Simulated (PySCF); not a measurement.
## Stationary points of LrOF

Level of theory: PBE0 in PySCF with Lr Stuttgart RSC 1997 with ECP60, O def2-SVP, F def2-SVP; scalar-relativistic core potentials, no spin–orbit coupling; density-fitted integrals.

Relaxations began from a few typed shapes. The search is not exhaustive: other isomers or separated fragments can lie lower, and high-lying points may rest on an excited occupation.

```
   spin  group                       bonds         angles  imaginary modes (cm⁻¹)  ΔE (kJ/mol)  ΔE with ZPE (kJ/mol)
singlet     Cs  Lr–F 2.001 Å, Lr–O 1.843 Å  F–Lr–O 106.3°                    none          0.0                   0.0
singlet    C∞v  Lr–F 2.137 Å, Lr–O 1.900 Å  F–Lr–O 180.0°              175i, 175i        121.9                     –
```

The lowest minimum found is the singlet Cs: Lr–F 2.001 Å, Lr–O 1.843 Å; F–Lr–O 106.3°.

Formally Lr is in oxidation state +3, d0. The polar-tensor charge on Lr, 1.62, is far below the formal one.

For the lowest minimum: spin–orbit coupling, left out here, can matter for elements this heavy.

Time and hardware: of two timed runs behind this (inputs of 3 atoms), the shorter took 85 s of wall time and the longer 1.7 min, on 2 to 4 threads of Intel Xeon Platinum 8259CL (Skylake/Cascade Lake), where recorded. Some hosts were shared with other jobs, which can slow a run.
